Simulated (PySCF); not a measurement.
C4H5NO2S.
Z-matrix (Å and degrees, GFN2-xTB geometry), rows numbered from 1:
```
C 
S   1  1.8464
O   2  1.4616  1  106.80
C   2  1.8127  1   93.28  3   106.48
C   4  1.4165  2  126.71  1  -126.47
C   5  1.3625  4  103.00  2  -177.50
O   6  1.3357  5  109.88  4     0.34
N   4  1.3073  2  122.44  1    56.84
H   1  1.0835  2  107.52  3  -164.42
H   1  1.0852  2  107.73  3    75.95
H   1  1.0844  2  109.29  3   -43.46
H   5  1.0682  4  126.90  2     3.25
H   6  1.0714  5  132.95  4  -179.56
```

Computed, not measured: TDDFT wB97X-D/def2-SVPD, vertical, gas phase, core orbitals frozen in the response (PySCF 2.14.0, density-fitted response routines).

Computed singlets:

```json
{"state": "S1", "E (eV)": "5.47", "f": "0.041"}
{"state": "S2", "E (eV)": "6.05", "f": "0.0093"}
{"state": "S3", "E (eV)": "6.44", "f": "0.0063"}
{"state": "S4", "E (eV)": "6.47", "f": "0.105"}
{"state": "S5", "E (eV)": "6.58", "f": "0.064"}
{"state": "S6", "E (eV)": "6.67", "f": "0.011"}
{"state": "S7", "E (eV)": "7.17", "f": "0.011"}
{"state": "S8", "E (eV)": "7.20", "f": "0.024"}
```

Q: Build the mean polarisability up from these states and compare it with the full response value.

A: Each state adds f / ΔE² (ΔE in hartree, 27.2114 eV).

```json
{"state": "S1", "f/ΔE² (au)": "1.03", "running sum (au)": "1.03", "running share of α (%)": "1.3"}
{"state": "S2", "f/ΔE² (au)": "0.19", "running sum (au)": "1.22", "running share of α (%)": "1.6"}
{"state": "S3", "f/ΔE² (au)": "0.11", "running sum (au)": "1.33", "running share of α (%)": "1.7"}
{"state": "S4", "f/ΔE² (au)": "1.86", "running sum (au)": "3.19", "running share of α (%)": "4.1"}
{"state": "S5", "f/ΔE² (au)": "1.09", "running sum (au)": "4.27", "running share of α (%)": "5.5"}
{"state": "S6", "f/ΔE² (au)": "0.19", "running sum (au)": "4.46", "running share of α (%)": "5.7"}
{"state": "S7", "f/ΔE² (au)": "0.16", "running sum (au)": "4.62", "running share of α (%)": "5.9"}
{"state": "S8", "f/ΔE² (au)": "0.34", "running sum (au)": "4.96", "running share of α (%)": "6.3"}
```

The full response gives 78.25 au (11.60 Å³), so 73.3 au comes from the higher roots of the same equations.

Q: By how much does the contribution of these states grow at 532 nm?

A: With ω = 0.0856 hartree each state's term in the mean polarisability goes from f / ΔE² to f / (ΔE² − ω²); the sum over all 8 states goes from 4.96 to 5.75 au, a rise of 0.80 au.

The largest single term belongs to S4, which also has the largest f.

One conformer stands for the species.

The TDDFT wB97X-D/def2-SVPD run behind this (13 atoms in its input) took 55 s of wall time on one thread (processor not recorded).
